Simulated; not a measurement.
All-electron atom: Br XVIII in [Ar]. All-electron calculation, scalar-relativistic Kohn-Sham, SCAN, spin-polarised, spherical densities, finite nucleus; meta-GGA in the generalised Kohn-Sham scheme; Fermi nuclear charge, rms radius 4.1629 fm. Program: a radial shooting solver on a logarithmic mesh with Libxc functionals.

Unscreened Slater integrals over Kohn-Sham orbitals (hartree). They are taken over the spin-up orbitals.

integral,value
"F0(3p,3p)",1.8573
"F2(3p,3p)",0.94178
"F0(3p,3s)",1.8417
"G1(3p,3s)",1.2114
"F0(3p,2p)",2.4718
"F2(3p,2p)",0.58504
"G0(3p,2p)",0.23255
"G2(3p,2p)",0.25129
"F0(3p,2s)",2.4065
"G1(3p,2s)",0.18234
"F0(3s,3s)",1.8300
"F0(3s,2p)",2.4053
"G1(3s,2p)",0.23172
"F0(3s,2s)",2.3590
"G0(3s,2s)",0.18528
"F0(2p,2p)",5.5536
"F2(2p,2p)",2.6324
"F0(2p,2s)",5.1000
"G1(2p,2s)",2.9164
"F0(2s,2s)",4.8105

Run time: the run behind this took 0.16 s on one thread (processor not recorded).
